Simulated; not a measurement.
All-electron atom: Mg+ in [He] 2s1 2p6 3s1 3p1 (not the ground configuration). Method: non-relativistic Kohn-Sham, HCTH/407, spin-polarised, spherical densities, point nucleus; open shells are filled with parallel spins first; computed with a radial shooting solver on a logarithmic mesh with Libxc functionals.

Local quantities along the radius. ELF = 1/(1 + alpha^2) is the electron localisation function; alpha = (tau - tau_W)/tau_unif compares the Pauli kinetic energy density with that of the uniform gas (summed over spins); r v_xc is r times the local exchange-correlation potential of spin up (hartree bohr).

r (bohr),ELF,alpha,r v_xc
0.004173,1.000,0.008089,-0.03491
0.004705,1.000,0.008229,-0.04053
0.005348,1.000,0.008400,-0.04724
0.006029,1.000,0.008586,-0.05430
0.006798,1.000,0.008801,-0.06216
0.007726,1.000,0.009067,-0.07153
0.008711,1.000,0.009359,-0.08132
0.009822,1.000,0.009700,-0.09218
0.01116,1.000,0.01013,-0.1050
0.01259,1.000,0.01060,-0.1184
0.01419,1.000,0.01117,-0.1331
0.016,1.000,0.01184,-0.1492
0.01819,1.000,0.01271,-0.1680
0.0205,1.000,0.01370,-0.1873
0.02312,1.000,0.01491,-0.2081
0.02628,1.000,0.01652,-0.2321
0.02963,1.000,0.01842,-0.2561
0.0334,1.000,0.02082,-0.2817
0.03796,0.999,0.02415,-0.3103
0.0428,0.999,0.02826,-0.3383
0.04826,0.999,0.03374,-0.3670
0.05485,0.998,0.04179,-0.3979
0.06185,0.997,0.05238,-0.4266
0.06973,0.995,0.06749,-0.4542
0.07925,0.992,0.09141,-0.4816
0.08936,0.984,0.1255,-0.5041
0.1007,0.969,0.1782,-0.5220
0.1145,0.933,0.2679,-0.5340
0.1291,0.860,0.4032,-0.5362
0.1456,0.726,0.6145,-0.5283
0.1654,0.526,0.9493,-0.5093
0.1865,0.354,1.350,-0.4882
0.2103,0.252,1.725,-0.4844
0.2371,0.219,1.888,-0.5182
0.2695,0.251,1.728,-0.5671
0.3039,0.341,1.391,-0.6342
0.3426,0.473,1.056,-0.7044
0.3894,0.612,0.7954,-0.7752
0.4391,0.708,0.6417,-0.8347
0.495,0.767,0.5519,-0.8776
0.5626,0.797,0.5044,-0.9033
0.6344,0.803,0.4949,-0.9110
0.7153,0.788,0.5191,-0.9027
0.8129,0.737,0.5968,-0.8687
0.9166,0.634,0.7593,-0.7990
1.033,0.449,1.108,-0.6897
1.175,0.220,1.881,-0.5672
1.324,0.107,2.883,-0.4673
1.493,0.099,3.023,-0.5130
1.697,0.222,1.871,-0.5118
1.913,0.524,0.9534,-0.7419
2.157,0.765,0.5550,-0.8361
2.452,0.848,0.4241,-0.8249
2.765,0.851,0.4181,-0.8262
3.117,0.814,0.4783,-0.7970
3.514,0.728,0.6116,-0.6811
3.994,0.561,0.8852,-0.4873
4.504,0.349,1.366,-0.3446
5.078,0.165,2.248,-0.3266
5.771,0.058,4.047,-0.4251
6.507,0.018,7.451,-0.5162
7.337,0.004,14.97,-0.5009
8.338,0.001,35.97,-0.3804
9.402,0.000,95.05,-0.2495

On this mesh the ELF has minima near r = 0.24, 1.5 bohr, which separate the shells, and maxima near 0.63 (0.80), 2.8 (0.85).

Self-consistent cycle (total energy in hartree, residual of the potential): 1: -196.263734, 2e+00; 2: -196.463349, 9e-01; 3: -196.567082, 1e-01; 4: -196.569016, 2e-02; 5: -196.569175, 7e-03; 6: -196.569203, 1e-03; 7: -196.569204, 5e-04; 8: -196.569204, 1e-04; 9: -196.569204, 2e-05; 10: -196.569204, 5e-06; 11: -196.569204, 1e-06; 12: -196.569204, 3e-07; 13: -196.569204, 5e-08; 14: -196.569204, 2e-08; 15: -196.569204, 6e-09; 16: -196.569204, 2e-09.

Cost: the calculation behind this took 0.1 s of wall time on one thread of Arm Neoverse V2. The host was shared, so the time is rough.
